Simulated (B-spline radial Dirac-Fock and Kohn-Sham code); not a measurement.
f′ and f″ of Fm, 6.4039 keV to 70.96 keV

Calculated with a radial B-spline solver, using the dispersion relation over Dirac-Hartree-Slater subshell photoionisation cross sections, with the Kissel-Pratt high-energy constant (isolated atom, no bound-bound lines or fine structure). The forward scattering factor is f₀ + f′ + i f″.

Input of the calculation (task.json; shells as n, l, electrons):

```json
{"items": [{
  "Z": 100,
  "q": 0,
  "cfg": [[1, 0, 2], [2, 0, 2], [2, 1, 6], [3, 0, 2], [3, 1, 6], [3, 2, 10], [4, 0, 2], [4, 1, 6], [4, 2, 10], [4, 3, 14], [5, 0, 2], [5, 1, 6], [5, 2, 10], [5, 3, 12], [6, 0, 2], [6, 1, 6], [7, 0, 2]],
  "A": 257,
  "rrms": 5.8852,
  "do": "dispersion",
  "hv": [554.6, 708.7, 773.3, 1000.0, 1253.6, 1309.0, 1486.9, 1531.0, 2000.0, 2984.4, 4000.0, 4370.0, 4510.9, 4548.0, 4597.0, 5414.7, 6000.0, 6146.0, 6403.9, 6506.0, 6930.3, 7831.0, 8047.8, 9251.7, 12000.0, 14490.0, 15000.0, 15840.0, 17479.3, 19620.0, 20020.0, 22162.9, 22610.0, 23660.0, 24209.8, 30000.0, 33360.0, 38970.0, 40000.0, 48360.0, 54060.0, 54830.0, 67930.0, 70960.0]
}]}
```

Run with: `python xray2_run.py task.json out`

Edges near this range: L1 27619.2 eV, L2 26792.8 eV, L3 20893.0 eV, M1 7179.7 eV, M2 6784.9 eV, M3 5392.1 eV, M4 4760.3 eV, M5 4491.5 eV.

| hν (eV) | λ (Å) | f′ (e) | f″ (e) |
| --- | --- | --- | --- |
| 6403.9 | 1.936 | -10.573 | 23.618 |
| 6506 | 1.906 | -10.299 | 23.041 |
| 6930.3 | 1.789 | -9.407 | 22.153 |
| 7831 | 1.583 | -6.579 | 19.299 |
| 8047.8 | 1.541 | -6.165 | 18.542 |
| 9251.7 | 1.340 | -4.857 | 15.089 |
| 12000 | 1.033 | -4.290 | 10.190 |
| 14490 | 0.8557 | -4.716 | 7.626 |
| 15000 | 0.8266 | -4.857 | 7.229 |
| 15840 | 0.7827 | -5.127 | 6.643 |
| 17479.3 | 0.7093 | -5.822 | 5.698 |
| 19620 | 0.6319 | -7.519 | 4.755 |
| 20020 | 0.6193 | -8.160 | 4.607 |
| 22162.9 | 0.5594 | -7.161 | 9.030 |
| 22610 | 0.5484 | -6.675 | 8.733 |
| 23660 | 0.5240 | -6.072 | 8.090 |
| 24209.8 | 0.5121 | -5.949 | 7.782 |
| 30000 | 0.4133 | -3.888 | 9.142 |
| 33360 | 0.3717 | -2.597 | 7.785 |
| 38970 | 0.3182 | ? | ? |
| 40000 | 0.3100 | -1.683 | 5.878 |
| 48360 | 0.2564 | -1.400 | 4.356 |
| 54060 | 0.2293 | -1.385 | 3.643 |
| 54830 | 0.2261 | -1.388 | 3.561 |
| 67930 | 0.1825 | -1.528 | 2.515 |
| 70960 | 0.1747 | -1.571 | 2.342 |

Question: What are f′ and f″ at 38970 eV?

Answer: f′ = -1.761 and f″ = 6.123 electrons. By the optical theorem f″ corresponds to a photoabsorption cross section 2 rₑ λ f″ = 11000 b.
